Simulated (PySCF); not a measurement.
Consider `C#CCC[Se]C` (C5H8Se). Non-hydrogen atoms are numbered in `[CH:1]#[C:2][CH2:3][CH2:4][Se:5][CH3:6]`.

These are calculated values, M06-2X/ma-def2-SVP in PySCF (grid level 3) at geometries from PBE0-D3(BJ)/ma-def2-SVP. The prefix ma- adds one diffuse s and one diffuse p function on all atoms but H. Zero-point and thermal terms (298.15 K, 1 bar) come from unscaled GFN2-xTB harmonic frequencies, with soft modes damped to free rotors in the entropy. These were taken at the GFN2-xTB minima.

Question: What are the vertical and the adiabatic ionisation energy for forming the radical cation?

Answer: 8.28 eV vertical and 8.20 eV adiabatic, the latter with zero-point energy.

Question: Where does the unpaired spin of the relaxed radical cation sit?

Answer: Se5 (selenium) 0.96 (intrinsic atomic orbital populations).

Question: What oxidation potential follows in dichloromethane (IEF-PCM), given that Fc+/Fc comes at 4.42 V absolute with this functional and basis?

Answer: In the gas phase ΔG of oxidation is 8.197 eV, and solvation is -19.6 kJ/mol for the parent and -215.7 kJ/mol for the product, so the absolute potential is 6.17 V, or 1.75 V against Fc+/Fc. Fc+/Fc in dichloromethane, 4.42 V, is M06-2X/ma-def2-SVP on PBE0-D3(BJ)/def2-SVP structures with GFN2-xTB thermal terms. Benchmark calculations put it near 5.0 V in acetonitrile and DMSO, so it is about 0.6 V low, and the value against it can read up to that much too high. The solvent is electrostatics only, on gas-phase structures; the absolute scale refers to an electron at rest in vacuum.

Question: How far is −ε(HOMO) from the vertical value by ΔSCF?

Answer: −ε(HOMO) = 7.22 eV, which is 1.06 eV below the ΔSCF value.

Known limits: ma-def2-SVP is a small basis, whose errors can reach tens of kJ/mol; spin-orbit coupling is left out of the energies, which matters for open shells on the heavier atoms; atoms from Ga to Kr are treated without relativity.

The PySCF run behind this (14 atoms in its input) took 40 min on one thread of Intel Xeon at 2.5 GHz, with a peak memory of 1.5 GiB. The host was shared, so the time is rough.
